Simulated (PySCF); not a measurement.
Job file and geometry (Å, from GFN2-xTB) of an NMR shielding run on `FC(F)(F)C(F)(F)[SiH2][GeH3]`, C$_{2}$H$_{5}$F$_{5}$GeSi, PySCF 2.14.0, density-fitted response routines, GIAO PBE0/pcSseg-1 NMR shielding, non-relativistic, gas phase; density fitting, a coarse starting grid and PySCF grid level 2 are the driver's defaults:

```
$ OMP_NUM_THREADS=1 python probes_run.py task.json out

{"job": {"kind": "nmr", "xc": "PBE0", "basis": "pcSseg-1"}, "charge": 0, "multiplicity": 1}
F     -1.244115    -0.003605     1.823806
C     -1.520497     0.503626     0.612282
F     -2.784992     0.906948     0.627399
F     -0.748597     1.600101     0.484866
C     -1.157731    -0.502583    -0.470365
F     -2.114760    -1.463638    -0.515891
F     -1.208780     0.145589    -1.670297
Si     0.621877    -1.217125    -0.183598
Ge     1.956252     0.692306    -0.119832
H      0.764186    -2.097294    -1.341757
H      0.476966    -2.005756     1.038294
H      1.596061     1.732059    -1.125940
H      1.975553     1.366589     1.211993
H      3.387901     0.342311    -0.393127
```

**Question.** Write the output of this run.

**Answer.** 
```
coarse grid: 63048 points
cycle   1  E = -2943.4738607255  dE =  6.377e-01  |g| = 1.354e+00  |ddm| = 3.438e+00
cycle   2  E = -2943.1829846257  dE =  2.909e-01  |g| = 1.924e+00  |ddm| = 1.533e+00
cycle   3  E = -2943.6952054679  dE = -5.122e-01  |g| = 1.906e-01  |ddm| = 1.017e+00
cycle   4  E = -2943.6993329351  dE = -4.127e-03  |g| = 7.346e-02  |ddm| = 1.265e-01
cycle   5  E = -2943.6998620894  dE = -5.292e-04  |g| = 1.034e-02  |ddm| = 4.379e-02
cycle   6  E = -2943.6998766494  dE = -1.456e-05  |g| = 3.499e-03  |ddm| = 8.598e-03
cycle   7  E = -2943.6998781946  dE = -1.545e-06  |g| = 8.845e-04  |ddm| = 2.366e-03
final grid: 132264 points
cycle   8  E = -2943.6998340792  dE = -2.019e-08  |g| = 1.269e-03  |ddm| = 2.925e-03
cycle   9  E = -2943.6998338469  dE =  2.323e-07  |g| = 1.835e-03  |ddm| = 1.794e-03
cycle  10  E = -2943.6998343099  dE = -4.630e-07  |g| = 7.731e-05  |ddm| = 1.011e-03
cycle  11  E = -2943.6998343110  dE = -1.104e-09  |g| = 2.180e-05  |ddm| = 8.143e-05
cycle  12  E = -2943.6998343110  dE = -5.366e-11  |g| = 3.650e-06  |ddm| = 1.377e-05
converged SCF energy = -2943.6998343110

GIAO shielding tensors (ppm)
atom      isotropic    diamagn.    paramagn.     s11        s22        s33       span
  0 F      254.632     474.587    -219.955    175.947    253.471    334.479    158.532
  1 C       56.627     243.001    -186.374     50.234     55.135     64.512     14.278
  2 F      275.607     468.141    -192.533    200.677    280.328    345.818    145.141
  3 F      249.696     476.931    -227.234    173.645    250.671    324.773    151.129
  4 C       58.878     248.021    -189.143     38.059     67.070     71.505     33.446
  5 F      317.799     469.744    -151.945    200.405    336.474    416.519    216.114
  6 F      312.900     473.992    -161.092    191.510    335.725    411.464    219.953
  7 Si     413.032     880.172    -467.140    391.977    410.124    436.995     45.018
  8 Ge    1695.754    2758.230   -1062.476   1671.433   1704.424   1711.405     39.972
  9 H       27.615      28.268      -0.654     23.875     25.583     33.385      9.510
 10 H       27.386      28.425      -1.039     23.652     25.748     32.760      9.108
 11 H       28.233      30.005      -1.772     21.079     24.102     39.517     18.438
 12 H       28.287      29.896      -1.609     21.105     24.014     39.742     18.637
 13 H       28.574      28.960      -0.386     21.605     22.330     41.786     20.181
```

Relativistic effects, spin–orbit coupling among them, are left out; they matter for Ge and for the light atoms bonded to it.

Size and cost of the density-fitted run: 209 basis functions, 56 s wall time on 1 thread of an Arm Neoverse V1, shared host; peak memory 1 GiB.
